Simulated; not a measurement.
Species: neutral phosphorus. Configuration: [Ne] 3s2 3p3 (the NIST ground configuration).

Method: scalar-relativistic Kohn-Sham, LDA (Slater exchange, Perdew-Wang correlation), spin-polarised, spherical densities, finite nucleus; open shells are filled with parallel spins first; Fermi nuclear charge, rms radius 3.1889 fm; computed with a radial shooting solver on a logarithmic mesh with Libxc functionals.

Energy parts (hartree):
total: -340.84712
kinetic: 341.61828
electron-nucleus: -814.16692
Hartree: 153.61764
exchange-correlation: -21.91612

Orbitals (lengths in bohr, moments of r in powers of bohr; r(90%) holds 90 % of the orbital's charge):
orbital  occ.  eigenvalue (hartree)  r(90%)
1s up       1             -76.28122   0.186
1s down     1             -76.26862   0.186
2s up       1              -6.35337   0.822
2s down     1              -6.33885   0.820
2p up       3              -4.56786   0.815
2p down     3              -4.54972   0.813
3s up       1              -0.54273    2.87
3s down     1              -0.45318    2.95
3p up       3              -0.23068    3.68
3p down     0              -0.15128    4.05
4s up       0              -0.01488    11.8
4s down     0              -0.00639    15.7

The highest occupied level is 3p up at -6.277 eV. Spin moment in Bohr magnetons: 3.

Run on one thread of a shared host, so times are rough (Intel(R) Xeon(R) Platinum 8259CL CPU @ 2.50GHz): 0.16 s of CPU time, 0.16 s wall, 13 iterations on 2381 mesh points.
